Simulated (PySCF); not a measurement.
The numbers are results of B3LYP-D3(BJ)/def2-TZVP (PySCF), not measurements. Gas-phase values, no solvent. One relaxed conformer stands for a flexible species; it need not be the lowest. B3LYP has the VWN-RPA correlation part, as in Gaussian. Excitations are Tamm–Dancoff values on a coarser integration grid. The basis has no diffuse functions, so Rydberg states are missing or too high.

Reference species (SMILES): `CNC1CC1` (C–N–C–C torsion 157°) (neutral, multiplicity 1).

The T1 excitation (TDA) is 5.91 eV and the S1 excitation (TDA) comes out as 6.19 eV.

Changed species: `C=CC1CC1` (C–C–C–C torsion 145°) (X = vinyl; the reference has X = methylamino).

### Question
What does the change do to the T1 excitation (TDA) and S1 excitation (TDA)?

### Answer
the T1 excitation (TDA) falls by 1.61 eV, to 4.30 eV; the S1 excitation (TDA) rises by 0.79 eV, to 6.98 eV.
